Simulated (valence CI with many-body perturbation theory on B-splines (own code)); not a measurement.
**Og¹¹²⁺: electric-dipole lines**

Computed by relativistic CI+MBPT: four valence electrons over a frozen Dirac-Fock core [He], radial functions for each j: 11 s, 11 p, 10 d, 8 f, 5 g, 2 h, with the one-electron correlation potential Σ1, the two-electron term Σ2, the three-electron term Σ3, Breit, model QED; selected CI, second order for the rest, scaled by the run's own slope (own B-spline code, finite nucleus).

The last digits are not significant, and no measured levels were compared; by estimate large intervals hold to a few tenths of a per cent, small ones and those within an open d or f shell to about a per cent. Among the levels kept, up to 1500 cm⁻¹ of a level comes from second order outside the variational space, and about a tenth of that is noise between levels of different J, which matters for small intervals. The start configuration was taken from a lighter ion of the sequence.

Lines 1 to 50 of 388 in falling wavelength, among levels below 49276 eV, chosen from the strongest by gf and those to the six lowest levels. Wavelengths and rates use the calculated energies. Electric multipoles are in the length gauge, E1 and E2 with the static RPA response of the core. Weak lines are less certain than strong ones. Lines between different terms over intervals too small for the method are left out, as are lines whose strength nearly cancels. The highest levels of a list are the least certain.

Levels are named by their leading jj configuration (3d3/2^4 stands for four electrons in 3d with j = 3/2), which in mixed levels can hold well under half, so a name can repeat and another be missing. Letters in brackets count levels of one name in rising energy.

| λ vac (nm) | Upper | Lower | A (s⁻¹) | S (a.u.) |
| --- | --- | --- | --- | --- |
| 79.55 | (2s 2p1/2^2 3p1/2) J=1 | (2s 2p1/2^2 3s) J=0 | 2.42e+06 | 1.81e-03 |
| 72.53 | (2s 2p1/2^2 4p1/2) J=1 | (2s 2p1/2^2 4s) J=0 | 1.53e+07 | 8.65e-03 |
| 33.71 | (2s^2 2p1/2 4p1/2) J=1 | (2s^2 2p1/2 4s) J=1 | 3.07e+08 | 1.74e-02 |
| 30.91 | (2s^2 2p1/2 4p1/2) J=1 | (2s^2 2p1/2 4s) J=0 | 1.99e+08 | 8.72e-03 |
| 28.13 | (2s 2p1/2^2 4p1/2) J=0 | (2s 2p1/2^2 4s) J=1 | 8.08e+08 | 8.87e-03 |
| 26.87 | (2s 2p1/2^2 4p1/2) J=1 | (2s 2p1/2^2 4s) J=1 | 6.22e+08 | 1.79e-02 |
| 15.65 | (2s^2 2p1/2 4p1/2) J=0 | (2s^2 2p1/2 4s) J=1 | 4.78e+09 | 9.06e-03 |
| 12.86 | (2s 2p1/2^2 3d3/2) J=2 | (2s 2p1/2^2 3p3/2) J=1 | 4.41e+07 | 2.32e-04 |
| 12.56 | (2s 2p1/2^2 3d3/2) J=1 | (2s 2p1/2^2 3p3/2) J=1 | 3.85e+08 | 1.13e-03 |
| 12.26 | (2s^2 2p1/2 3p1/2) J=1 | (2s^2 2p1/2 3s) J=1 | 1.56e+09 | 4.27e-03 |
| 12.25 | (2s^2 2p1/2 3p1/2) J=1 | (2s^2 2p1/2 3s) J=0 | 7.88e+08 | 2.15e-03 |
| 11.14 | (2s^2 2p1/2 3d3/2) J=2 | (2s^2 2p1/2 3p3/2) J=1 | 6.57e+07 | 2.24e-04 |
| 10.66 | (2s^2 2p1/2 3d3/2) J=2 | (2s^2 2p1/2 3p3/2) J=2 | 6.37e+08 | 1.91e-03 |
| 10.56 | (2s 2p1/2^2 3d3/2) J=2 | (2s 2p1/2^2 3p3/2) J=2 | 6.94e+08 | 2.02e-03 |
| 10.36 | (2s 2p1/2^2 3d3/2) J=1 | (2s 2p1/2^2 3p3/2) J=2 | 1.27e+08 | 2.09e-04 |
| 9.563 | (2s 2p1/2^2 3p1/2) J=1 | (2s 2p1/2^2 3s) J=1 | 3.66e+09 | 4.74e-03 |
| 9.197 | (2s^2 2p1/2 3d3/2) J=1 | (2s^2 2p1/2 3p3/2) J=1 | 8.88e+08 | 1.02e-03 |
| 8.869 | (2s^2 2p1/2 3d3/2) J=1 | (2s^2 2p1/2 3p3/2) J=2 | 1.46e+08 | 1.51e-04 |
| 8.584 | (2s 2p1/2^2 3p1/2) J=0 | (2s 2p1/2^2 3s) J=1 | 7.35e+09 | 2.29e-03 |
| 5.049 | (2s^2 2p1/2 3p1/2) J=0 | (2s^2 2p1/2 3s) J=1 | 4.10e+10 | 2.60e-03 |
| 4.977 | (2s 2p1/2 2p3/2^2) J=2 [a] | (2s^2 2p3/2^2) J=2 | 7.01e+08 | 2.13e-04 |
| 4.492 | (2s 2p1/2 2p3/2^2) J=3 | (2s^2 2p3/2^2) J=2 | 2.93e+09 | 9.16e-04 |
| 4.237 | (2s 2p1/2^2 3p1/2) J=1 | (2s^2 2p1/2 3p1/2) J=0 | 5.22e+09 | 5.87e-04 |
| 3.962 | (2p1/2 2p3/2^3) J=1 | (2s 2p3/2^3) J=1 | 1.48e+09 | 1.36e-04 |
| 3.907 | (2p1/2 2p3/2^3) J=2 | (2s 2p3/2^3) J=1 | 4.61e+09 | 6.79e-04 |
| 3.389 | (2s 2p1/2 2p3/2^2) J=1 [a] | (2s^2 2p3/2^2) J=0 | 5.69e+09 | 3.28e-04 |
| 3.367 | (2s 2p1/2 2p3/2^2) J=1 [b] | (2s^2 2p3/2^2) J=0 | 1.09e+09 | 6.18e-05 |
| 3.365 | (2s 2p1/2^2 4p1/2) J=1 | (2s^2 2p1/2 4p1/2) J=0 | 5.53e+09 | 3.12e-04 |
| 3.190 | (2s 2p1/2^2 3d3/2) J=2 | (2s^2 2p1/2 3d3/2) J=1 | 7.99e+09 | 6.40e-04 |
| 3.172 | (2s 2p1/2^2 3d3/2) J=1 | (2s^2 2p1/2 3d3/2) J=1 | 1.52e+09 | 7.18e-05 |
| 3.142 | (2s 2p1/2^2 3d5/2) J=3 | (2s^2 2p1/2 3d5/2) J=2 | 1.19e+10 | 1.27e-03 |
| 3.141 | (2s 2p1/2^2 3d5/2) J=3 | (2s^2 2p1/2 3d5/2) J=3 | 7.62e+09 | 8.15e-04 |
| 3.088 | (2s 2p1/2^2 4s) J=1 | (2s^2 2p1/2 4s) J=1 | 1.05e+10 | 4.60e-04 |
| 3.062 | (2s 2p1/2^2 4s) J=1 | (2s^2 2p1/2 4s) J=0 | 2.22e+09 | 9.46e-05 |
| 3.053 | (2s 2p1/2^2 3p3/2) J=2 | (2s^2 2p1/2 3p3/2) J=1 | 7.79e+09 | 5.48e-04 |
| 3.035 | (2s 2p1/2^2 3s) J=1 | (2s^2 2p1/2 3s) J=1 | 1.17e+10 | 4.86e-04 |
| 3.034 | (2s 2p1/2^2 3s) J=1 | (2s^2 2p1/2 3s) J=0 | 2.52e+09 | 1.04e-04 |
| 3.033 | (2s 2p1/2^2 4p1/2) J=0 | (2s^2 2p1/2 4p1/2) J=1 | 3.08e+10 | 4.24e-04 |
| 3.017 | (2s 2p1/2^2 4p1/2) J=1 | (2s^2 2p1/2 4p1/2) J=1 | 1.17e+10 | 4.77e-04 |
| 3.016 | (2s 2p1/2^2 3p3/2) J=2 | (2s^2 2p1/2 3p3/2) J=2 | 9.26e+09 | 6.27e-04 |
| 3.008 | (2s 2p1/2^2 3d3/2) J=2 | (2s^2 2p1/2 3d3/2) J=2 | 9.13e+09 | 6.13e-04 |
| 2.992 | (2s 2p1/2^2 3d3/2) J=1 | (2s^2 2p1/2 3d3/2) J=2 | 1.78e+10 | 7.04e-04 |
| 2.953 | (2s 2p1/2^2 3d5/2) J=2 | (2s^2 2p1/2 3d5/2) J=2 | 3.85e+09 | 2.45e-04 |
| 2.952 | (2s 2p1/2^2 3d5/2) J=2 | (2s^2 2p1/2 3d5/2) J=3 | 1.78e+10 | 1.13e-03 |
| 2.903 | (2s 2p1/2^2 3p3/2) J=1 | (2s^2 2p1/2 3p3/2) J=1 | 4.70e+09 | 1.70e-04 |
| 2.886 | (2s 2p1/2^2 2p3/2) J=2 | (2s^2 2p1/2 2p3/2) J=2 | 1.11e+10 | 6.60e-04 |
| 2.880 | (2s 2p1/2^2 4s) J=0 | (2s^2 2p1/2 4s) J=1 | 1.43e+10 | 1.69e-04 |
| 2.870 | (2s 2p1/2^2 3p3/2) J=1 | (2s^2 2p1/2 3p3/2) J=2 | 1.94e+10 | 6.80e-04 |
| 2.855 | (2s 2p1/2^2 2p3/2) J=2 | (2s^2 2p1/2 2p3/2) J=1 | 1.18e+10 | 6.76e-04 |
| 2.837 | (2s 2p1/2^2 3p1/2) J=1 | (2s^2 2p1/2 3p1/2) J=1 | 1.51e+10 | 5.12e-04 |

The run behind this took 2.2 min on one thread of Arm Neoverse V2. The host was shared, so the time is rough.
